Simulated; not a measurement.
Problem. These are the eigenvalues of the occupied orbitals of an atom or ion with whole-number occupations (eV). All-electron calculation, Dirac Kohn-Sham, LDA (Slater exchange, Perdew-Wang correlation), spin-unpolarised, spherical densities, finite nucleus; Fermi nuclear charge, rms radius of each element as measured or else 0.836 A^(1/3) + 0.57 fm. Program: a radial shooting solver on a logarithmic mesh with Libxc functionals.

orbital  eigenvalue
1s1/2     -128281.4
2s1/2     -24369.67
2p1/2     -23571.41
2p3/2     -18837.48
3s1/2     -6248.514
3p1/2     -5876.526
3p3/2     -4773.808
3d3/2     -4179.282
3d5/2     -3960.906
4s1/2     -1643.017
4p1/2     -1471.770
4p3/2     -1177.777
4d3/2     -904.0002
4d5/2     -850.7064
4f5/2     -489.9353
4f7/2     -475.5380
5s1/2     -384.9545
5p1/2     -315.7837
5p3/2     -241.8339
5d3/2     -139.6807
5d5/2     -128.5433
6s1/2      -65.1058
6p1/2      -43.7360
6p3/2      -30.4917
5f5/2      -18.0799
7s1/2       -7.0100
6d3/2       -6.6895
7p1/2       -3.1698

Which element is it, and in what charge state? The configuration may be excited. Open shells, if any, fill j = l - 1/2 first.

Solution. Z = 96, curium, charge 0: Cm in [Rn] 5f5 6d2 7s1 7p2. The list shows which subshells hold electrons but not how many an open one holds; the 1s level, -4714.3 hartree, gives Z - s = 97.1 by -(Z - s)^2/2, which with screening and relativity narrows Z to a few neighbours, and the depths of the outer levels then fix element, charge and occupations together.

Cost: the calculation behind this took 0.27 s (wall time) on one thread (processor not recorded).
